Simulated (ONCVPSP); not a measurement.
**Pseudopotential generation for W: ONCV, PBE, scalar-relativistic.**

W, optimised norm-conserving Vanderbilt (ONCV), made with ONCVPSP 4.0.1 (PBE, scalar-relativistic). Core [Kr] 4d10 4f14 5s2, reference 5p6 5d4 6s1.5 6p0.5. Waves: 6s: rc 2.25 bohr, ncon 4, nbas 9, qcut 3.6 1/bohr, 1 projector; 5p+6p: rc 2.25 bohr, ncon 3, nbas 6, qcut 4.8 1/bohr, 2 projectors; 5d: rc 2.00 bohr, ncon 5, nbas 10, qcut 6.1 1/bohr, 2 projectors, debl 3.8 Ha. Local part: polynomial inside 1.30 bohr (lpopt 5, dvloc0 4 Ha). Core correction: none.

Calculated quality:

| Quantity | Value |
| --- | --- |
| Cutoffs needed | 14 Ha and 18 Ha (the cutoffs (Ha) at which the residual kinetic energy of the hardest occupied pseudo-wave falls to 1 and 0.1 mHa per electron) |
| Ghost test | ghosts flagged at negative energy: s at -108.8 eV; no localised positive-energy state flagged; a true bound ghost makes a file unfit for plane-wave use |
| Configuration tests | 3 of 4 tests not solved or not reliable |

Generation and tests took about 10 s on one core of a shared server CPU.
